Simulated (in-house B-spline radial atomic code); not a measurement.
Inner levels of mendelevium as electrons are removed. A shift is the extra binding of the orbital against the neutral atom ([Rn] 5f5/2(6) 5f7/2(7) 7s2). The density at the nucleus is averaged over the nuclear charge. Computed with a radial B-spline atomic code at the basis-set limit: Dirac-Hartree-Fock, jj configuration that fills j = l - 1/2 first, finite nuclei.

A number in brackets counts the electrons of a j subshell.

| ion | configuration | shift of 1s1/2 (eV) | shift of 6p3/2 (eV) | shift of 3p3/2 (eV) | radius of 1s1/2 (bohr) | radius of 6p3/2 (bohr) | radius of 3p3/2 (bohr) | Σ<r²> (bohr²) | change of density at nucleus (bohr⁻³) |
| --- | --- | --- | --- | --- | --- | --- | --- | --- | --- |
| Md | [Rn] 5f5/2(6) 5f7/2(7) 7s2 | 0 | 0 | 0 | 0.011811 | 1.6782 | 0.13939 | 90.281 | - |
| Md+ | [Rn] 5f5/2(6) 5f7/2(7) 7s1 | 6.6323 | 6.5711 | 6.6073 | 0.011811 | 1.6679 | 0.13939 | 66.813 | -144.7 |
| Md2+ | [Rn] 5f5/2(6) 5f7/2(7) | 14.515 | 14.304 | 14.438 | 0.011811 | 1.6532 | 0.13939 | 51.371 | -415.9 |
| Md3+ | [Rn] 5f5/2(6) 5f7/2(6) | 31.063 | 27.955 | 31.55 | 0.011811 | 1.5984 | 0.13939 | 47.248 | -186.8 |
| Md4+ | [Rn] 5f5/2(6) 5f7/2(5) | 49.357 | 42.571 | 50.505 | 0.011811 | 1.5487 | 0.13939 | 43.874 | 91.3 |
| Md5+ | [Rn] 5f5/2(6) 5f7/2(4) | 69.169 | 58.006 | 71.058 | 0.011811 | 1.5039 | 0.13939 | 40.989 | 410.6 |
| Md6+ | [Rn] 5f5/2(6) 5f7/2(3) | 90.358 | 74.173 | 93.057 | 0.011811 | 1.4633 | 0.13939 | 38.459 | 766.2 |
| Md7+ | [Rn] 5f5/2(6) 5f7/2(2) | 112.83 | 91.008 | 116.4 | 0.011811 | 1.4263 | 0.13938 | 36.202 | 1154.7 |
| Md8+ | [Rn] 5f5/2(6) 5f7/2(1) | 136.5 | 108.47 | 140.99 | 0.011811 | 1.3924 | 0.13938 | 34.162 | 1573.9 |

Cost: 9 timed runs behind this needed 1.4 to 2.8 s of wall time each (median 1.6 s), on one thread (processor not recorded).
